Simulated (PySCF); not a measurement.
**Cu(CO)(NH2): computed shieldings and shifts**

Cu(CO)(NH2), CH2CuNO, point group C2v.

Geometry (Å), atoms numbered from 1 in this order:
```xyz
6

Cu    0.0013    0.0020    0.3029
C     0.0068    0.0038    2.0942
O     0.0094    0.0043    3.2294
N    -0.0039   -0.0013   -1.4822
H     0.5540   -0.6092   -2.0717
H    -0.5675    0.6004   -2.0726
```

GIAO calculations in PySCF 2.14 on the PBE0-D3(BJ)/def2-SVP structure: isolated species, non-relativistic, equivalent atoms averaged; basis pcSseg-1 (pcSseg-2 on Cu).

**Question.** Give the isotropic shieldings (ppm) with B3LYP, PBE, PBE0.

**Answer.** 
```json
{"atoms": "Cu1", "environment": "Cu bonded to C, N", "B3LYP": "579", "PBE": "435", "PBE0": "609"}
{"atoms": "O3", "environment": "oxygen bonded to C", "B3LYP": "-71.4", "PBE": "-73.5", "PBE0": "-65.8"}
{"atoms": "N4", "environment": "nitrogen bonded to Cu, 2 H", "B3LYP": "241.1", "PBE": "226.5", "PBE0": "248.6"}
{"atoms": "C2", "environment": "carbon bonded to Cu, O", "B3LYP": "-11.4", "PBE": "-10.2", "PBE0": "-5.1"}
{"atoms": "H5/H6", "environment": "hydrogen on a nitrogen bonded to Cu", "B3LYP": "31.03", "PBE": "30.25", "PBE0": "31.11"}
{"atoms": "HOMO–LUMO gap (eV)", "environment": "–", "B3LYP": "3.31", "PBE": "1.90", "PBE0": "3.73"}
```

**Question.** And the chemical shifts, against references computed in the same way?

**Answer.** 
```tsv
atoms	nucleus, reference	B3LYP	PBE	PBE0
O3	$^{17}$O, H2O	405.5	408.1	400.4
N4	$^{15}$N, NH3	22.4	38.5	17.1
C2	$^{13}$C, TMS	190.6	190.2	189.5
H5/H6	$^{1}$H, TMS	0.35	0.95	0.16
```

**Question.** Which part of the shielding of Cu1 depends on the functional?

**Answer.** Diamagnetic: B3LYP 2405, PBE 2404, PBE0 2405 ppm; paramagnetic: B3LYP -1826, PBE -1969, PBE0 -1796 ppm. The diamagnetic part, set mainly by inner electrons, hardly moves; the paramagnetic part goes with low-lying magnetically allowed excitations and carries the spread.

**Question.** What couplings does PBE/pcJ-1 (pcSseg-1 on Cu) give?

**Answer.** $^{1}J$(N4,H5) = -70.9, $^{1}J$(C2,O3) = 28.1, $^{2}J$(C2,N4) = -16.1, $^{2}J$(H5,H6) = -4.4, $^{3}J$(O3,N4) = 3.6 Hz (averaged over equivalent pairs; isotopes $^{15}$N, $^{1}$H, $^{13}$C, $^{17}$O).

Unscaled 17O shifts of doubly bonded oxygen tend to come out too high, by tens of ppm or more. Experimental scales use liquid or dissolved standards, which lie at an offset from isolated NH3 (liquid NH3: subtract about 20 ppm) and H2O (liquid H2O: subtract about 36 ppm).

Wall time of the runs with 6 atoms in the input: B3LYP/pcSseg-1 Cu:pcSseg-2 NMR shielding, 6 s; PBE0/pcSseg-1 Cu:pcSseg-2 NMR shielding, 8.6 s; PBE/pcJ-1 Cu:pcSseg-1 indirect spin-spin coupling, 9.6 s; PBE/pcSseg-1 Cu:pcSseg-2 NMR shielding, 9.6 s. They ran on one thread (processor not recorded). The times give a sense of scale, and aren't a controlled comparison.
